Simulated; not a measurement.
Reactions of C₃H₇Cl (`CCCCl`).

Gas-phase electronic energies from the program, PBE0-D4/def2-TZVP geometries. CCSD(T)/CBS is the MP2 limit (def2-TZVPP, def2-QZVPP) plus CCSD(T) − MP2 in def2-TZVPP, frozen cores. This one scheme is used for every species, atoms too. DFT in def2-TZVPP. No spin–orbit coupling; open shells (•) take unrestricted orbitals. Spin–orbit coupling would lower the free atoms: a little for C, Cl. Bonds to Br are less sure, by a few kJ/mol each and by 10 to 20 or more in all where they break to atoms, as the def2 sets lack core-valence functions. Scalar relativity is left out up to krypton. One conformer a species, not always the lowest.

```json
{"reaction": "`CCCCl` → `CCCl` + `[CH2]` (triplet)", "CCSD(T)/CBS(def2) (kcal/mol)": "?"}
{"reaction": "`CCCCl` + `CCCCBr` → `CCCCCCCBr` + HCl", "CCSD(T)/CBS(def2) (kcal/mol)": "?"}
{"reaction": "`CCCCl` + `CCl` → `ClCCCCl` + CH₄", "CCSD(T)/CBS(def2) (kcal/mol)": "-3.3"}
{"reaction": "`CCCCl` + `C=N[SiH2]F` → `C=N[SiH](F)CCl` + `CC`", "CCSD(T)/CBS(def2) (kcal/mol)": "-6.5"}
{"reaction": "`CCCCl` → 3 C• + Cl• + 7 H•", "CCSD(T)/CBS(def2) (kcal/mol)": "986.7"}
{"reaction": "`CCCCl` + `CCCC` → `CCC(C)CC` + `CCl`", "CCSD(T)/CBS(def2) (kcal/mol)": "?"}
{"reaction": "`CCCCl` + H–F → `FCCCl` + CH₄", "CCSD(T)/CBS(def2) (kcal/mol)": "10.5"}
{"reaction": "`CCCCl` + CH₃NH₂ → `CCCNC` + HCl", "CCSD(T)/CBS(def2) (kcal/mol)": "1.5"}
{"reaction": "`CCCCl` + `NC(O)(F)F` → `CNC(O)(F)F` + `CCCl`", "CCSD(T)/CBS(def2) (kcal/mol)": "6.7"}
{"reaction": "`CCCCl` + `C=[N][AlH2]` → `C=[N][AlH][CH2]C` + `CCl`", "CCSD(T)/CBS(def2) (kcal/mol)": "-3.4"}
```

Question: Fill in the missing values. (An estimate is asked.)

Answer: Computed: `CCCCl` → `CCCl` + `[CH2]` (triplet): +104.4 kcal/mol; `CCCCl` + `CCCCBr` → `CCCCCCCBr` + HCl: -3.8 kcal/mol; `CCCCl` + `CCCC` → `CCC(C)CC` + `CCl`: +2.5 kcal/mol.

Largest T1 diagnostic: 0.015, for `C=[N][AlH2]`.

Wall times of runs on species here (2 to 23 atoms): PBE0-D4/def2-TZVPP single point (22 runs), 0.15 to 11 s each on 2 to 4 threads, plus one NVIDIA H100 GPU for 3 of the runs; PBE0-D4/def2-TZVP vibrational analysis (18 runs), 1.2 s to 3.3 min each on 2 to 4 threads, plus one NVIDIA H100 GPU for one of the runs. They ran on various AMD EPYC, Arm Neoverse and Intel Xeon processors (where recorded). Some hosts and some GPUs were shared with other jobs. The program was a development build.
